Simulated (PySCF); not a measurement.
## What settings do to a single point of Tl(CH3)3

The sound run of Tl(CH3)3 (singlet; a saddle point, relaxed within its symmetry) uses PySCF 2.14.0, RKS PBE, Tl def2-SVP with ECP60, C def2-SVP, H def2-SVP; non-relativistic Hamiltonian with scalar-relativistic core potentials where named; density fitting; no spin-orbit coupling, grid (50, 194), threshold 1e-8 Eh and 55 cycles, at the relaxed geometry:

```xyz
13

Tl    0.0000    0.0000   -0.6223
C     2.2608    0.0000   -0.6382
H     2.5979    0.0000   -1.6938
H     2.6451    0.9078   -0.1363
H     2.6451   -0.9077   -0.1363
C    -1.1304    1.9579   -0.6382
H    -1.2990    2.2498   -1.6938
H    -2.1087    1.8368   -0.1363
H    -0.5364    2.7446   -0.1363
C    -1.1304   -1.9580   -0.6382
H    -1.2989   -2.2499   -1.6938
H    -0.5363   -2.7446   -0.1363
H    -2.1087   -1.8368   -0.1363
```

There Tl1 has a Mulliken charge of 0.38 e and the dipole about the centre of mass is 0.07 D. Each run below changes one thing and starts from free metal ions and neutral atoms unless it says otherwise; with 55 cycles, smearing, a level shift and second-order steps follow where DIIS fails, and their cycles count. Energy shifts count from the sound run.

```tsv
change	outcome	cycles	energy shift (eV)	largest force component (eV/Å)	charge on Tl1 (e)	dipole about the centre of mass (D)
grid (30, 86)	converged	9	0.0465	0.05	0.38	0.07
spin (2S) set to 12, limit 90 cycles	converged	46	50.15	7.95	-1.55	1.71
start from a density of up to 30 smeared cycles (not counted)	converged	7	0.0000	0.02	0.38	0.07
threshold 1e-06	converged	7	0.0000	0.02	0.38	0.07
all coordinates × 0.94	converged	8	1.06	2.47	0.31	0.09
```

Question: How does the run with this change end: cycle limit 8?

Answer: outcome converged, cycles 8, energy shift (eV) 0.0000, largest force component (eV/Å) 0.02, charge on Tl1 (e) 0.38, dipole about the centre of mass (D) 0.07.

Unsound on purpose, so not properties of the compound: spin (2S) set to 12, limit 90 cycles.

Forces carry noise of the integration grid, about 0.01 to 0.03 eV/Å.

Run times: 8 timed runs behind this (inputs of 13 atoms) took 4.3 to 67 s of wall time each (median 7.2 s), on 2 threads of Arm Neoverse V1. The hosts were shared, so the times are rough.
